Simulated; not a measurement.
An input meant for Ge(OAc)2 (C4H6GeO4) (charge 0, singlet).

```yaml
crystal:
  periodic: [false, false, false]
  atoms:
    - {symbol: Ge, position_ang: [-1.200555, -1.554661, -0.000982]}
    - {symbol: O, position_ang: [-0.499065, -0.926980, 2.041368]}
    - {symbol: C, position_ang: [0.661949, -1.014294, 1.554100]}
    - {symbol: C, position_ang: [1.900830, -0.764615, 2.366437]}
    - {symbol: O, position_ang: [0.787926, -1.325261, 0.297977]}
    - {symbol: H, position_ang: [1.644690, -0.636860, 3.432827]}
    - {symbol: H, position_ang: [2.399195, 0.152708, 1.990939]}
    - {symbol: H, position_ang: [2.615555, -1.600119, 2.231083]}
    - {symbol: O, position_ang: [-0.769359, -0.715093, -2.043825]}
    - {symbol: C, position_ang: [-1.148434, 0.385020, -1.555383]}
    - {symbol: C, position_ang: [-1.218582, 1.648448, -2.365334]}
    - {symbol: O, position_ang: [-1.482621, 0.426480, -0.299362]}
    - {symbol: H, position_ang: [-1.038310, 1.433476, -3.433297]}
    - {symbol: H, position_ang: [-0.449609, 2.356978, -1.994220]}
    - {symbol: H, position_ang: [-2.203610, 2.134763, -2.222319]}
basis:
  gaussian: {orbitals: ANO-RCC-VTZP, fitting: {mean_field: def2-universal-jkfit}}
magnetization: {spin_polarized: true, initial_magnetization: 1}
hamiltonian: {xc: {name: wB97X}}
```

```sh
$ dft run in.yaml --threads 4 --pin off --events-out ev --progress --plain --max-ram 4787MiB
```

(1) Predict how the program answers.

## Answers

(1) The input was rejected before any iteration. The number of unpaired electrons doesn't fit the electron count.
```
Error: a molecule whose nuclei and cores have a total charge of 94 cannot have a net charge of 0 together with 1 unpaired electrons
```

The run behind this (15 atoms in its input) lasted 0.05 s of wall time on 4 threads of Arm Neoverse V1. The host was shared with other jobs. The program was a development build.
